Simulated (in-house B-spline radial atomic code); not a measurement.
The numbers below are computed, except where a source is named.
# Extrapolating the RPA correlation energy in partial waves: the polonium ion Po⁴⁺

All-electron RPA on PBE0 orbitals from an all-electron radial atomic-structure program (B-spline basis), scalar-relativistic (spin-free one-electron X2C), finite nucleus, configuration [Xe] 4f14 5d10 6s2. Without the two-electron picture change, the correlation of inner shells comes somewhat too large for so heavy an element. With empty states up to angular momentum L the sums are:

| L | E_c(L) (hartree) |
| --- | --- |
| 5 | -6.184060 |
| 6 | -6.584786 |
| 7 | -6.803184 |
| 8 | -6.927762 |
| 9 | -7.001627 |

For large l each further wave adds A/(l + 1/2)⁴, because the basis must build the cusp where two electrons meet.

Problem. Estimate the limit from L = 8 and L = 9.

Solution. Wave 9 adds -0.073865, against a sum of (l + 1/2)⁻⁴ of 1.22774e-04, so A = -601.64. The sum over l > 9 is ζ(4, 10.5) = 3.3168e-04, close to 1/(3 × 10³) = 3.3333e-04. The tail is -0.199551 and the limit -7.20118 hartree.

Problem. How good is the estimate?

Solution. A run to L = 11 sums to -7.07681 and extrapolates to -7.17569 hartree, 10.50 millihartree from the run before, so it has not settled and is itself too deep. The estimate differs from that by -25.49 millihartree, while the bare sum at L = 9 misses 174.1 millihartree (2.4 %).

Timing: 7 timed runs behind this took 3.1 to 5.4 s of wall time each (median 4.3 s), on one thread (processor not recorded).
